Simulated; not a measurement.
Isolated molecules relaxed with PBE0-D4/def2-TZVP; ΔE leaves out vibrations. CCSD(T)/CBS adds triple-zeta CCSD(T) − MP2 to the extrapolated MP2 energy (def2 sets, frozen cores). This one scheme is used for every species. DFT in def2-TZVPP. B3LYP here is the variant with VWN-RPA as its local correlation; programs differ in this. Each species was taken in one conformer, which may not be the lowest.

`N=C(N)BO` + H–F → `N=C(N)F` + `BO`  (substitution at a C–B bond)

Task: Is it downhill or uphill in electronic energy at CCSD(T)/CBS, and by how much? (Best estimate.)

Result: The calculation gave: Uphill: ΔE = +0.49 eV.

Task: What do these levels give: ωB97M-V, PBE, B3LYP, SCS-MP2/def2-TZVPP, CCSD(T)/def2-TZVPP, CCSD/CBS(def2)? (Best estimate.)

Result: the program gave: ωB97M-V 0.29, PBE 0.29, B3LYP 0.24, SCS-MP2/def2-TZVPP 0.39, CCSD(T)/def2-TZVPP 0.41, CCSD/CBS(def2) 0.45 eV.

Largest T1 diagnostic among the species: 0.014.

In def2-TZVPP, CCSD(T) changes the Hartree–Fock value by +0.30 eV (the triples alone add +0.03 eV) and MP2 changes it by +0.35 eV. The D4 term adds +0.08 eV with B3LYP and +0.04 eV with PBE0; it sums over pairs of atoms, weighted by their polarisabilities, and B3LYP, whose exchange is more repulsive, gets the larger term.

Wall times of runs on species here (2 to 10 atoms): PBE0-D4/def2-TZVPP single point (4 runs), 0.15 to 2.6 s each; PBE0-D4/def2-TZVP vibrational analysis (3 runs), 1.2 to 57 s each. They ran on 2 threads of AMD EPYC 7R13 or Arm Neoverse V1 (where recorded). Some hosts were shared, and the program was a development build.
